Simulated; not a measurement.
Species: Np II. Configuration: [Rn] 5f5 7s1 (not the ground configuration).

Method: scalar-relativistic Kohn-Sham, PBEsol, spin-unpolarised, spherical densities, point nucleus; computed with a radial shooting solver on a logarithmic mesh with Libxc functionals.

Energy parts (hartree):
| part | energy |
|---|---|
| total | -28760.1567 |
| kinetic | 34028.7855 |
| electron-nucleus | -72989.7584 |
| Hartree | 10675.1433 |
| exchange-correlation | -474.3271 |

Orbitals (lengths in bohr, moments of r in powers of bohr; r(max) is where P^2 peaks; r(90%) holds 90 % of the orbital's charge):
1s: occ. 2; eigenvalue (hartree) -4380.303; <r> 0.01342; <1/r> 125.5; r(90%) 0.0249; r(max) 0.007955
2s: occ. 2; eigenvalue (hartree) -822.4948; <r> 0.05635; <1/r> 29.56; r(90%) 0.0881; r(max) 0.04746
2p: occ. 6; eigenvalue (hartree) -680.2684; <r> 0.05270; <1/r> 24.48; r(90%) 0.0862; r(max) 0.04071
3s: occ. 2; eigenvalue (hartree) -208.4760; <r> 0.1454; <1/r> 10.88; r(90%) 0.214; r(max) 0.1345
3p: occ. 6; eigenvalue (hartree) -169.1284; <r> 0.1500; <1/r> 9.456; r(90%) 0.224; r(max) 0.1376
3d: occ. 10; eigenvalue (hartree) -135.6891; <r> 0.1365; <1/r> 8.764; r(90%) 0.211; r(max) 0.1125
4s: occ. 2; eigenvalue (hartree) -53.54051; <r> 0.3146; <1/r> 4.750; r(90%) 0.450; r(max) 0.2993
4p: occ. 6; eigenvalue (hartree) -40.70125; <r> 0.3395; <1/r> 4.162; r(90%) 0.490; r(max) 0.3206
4d: occ. 10; eigenvalue (hartree) -28.01975; <r> 0.3521; <1/r> 3.760; r(90%) 0.520; r(max) 0.3235
4f: occ. 14; eigenvalue (hartree) -14.64471; <r> 0.3474; <1/r> 3.418; r(90%) 0.538; r(max) 0.2803
5s: occ. 2; eigenvalue (hartree) -12.04290; <r> 0.6526; <1/r> 2.150; r(90%) 0.921; r(max) 0.6201
5p: occ. 6; eigenvalue (hartree) -8.05146; <r> 0.7360; <1/r> 1.849; r(90%) 1.05; r(max) 0.6901
5d: occ. 10; eigenvalue (hartree) -3.91867; <r> 0.8640; <1/r> 1.533; r(90%) 1.26; r(max) 0.7795
5f: occ. 5; eigenvalue (hartree) -0.27241; <r> 1.491; <1/r> 0.9208; r(90%) 2.49; r(max) 1.032
6s: occ. 2; eigenvalue (hartree) -1.95968; <r> 1.449; <1/r> 0.9094; r(90%) 2.06; r(max) 1.323
6p: occ. 6; eigenvalue (hartree) -1.02836; <r> 1.808; <1/r> 0.7130; r(90%) 2.62; r(max) 1.593
7s: occ. 1; eigenvalue (hartree) -0.32435; <r> 3.804; <1/r> 0.3285; r(90%) 5.49; r(max) 3.350

The highest occupied level is 5f at -7.413 eV. The density falls to 0.001 e/bohr^3 at r = 4.61 bohr.

The run behind this took 0.24 s (wall time) on one thread (processor not recorded).
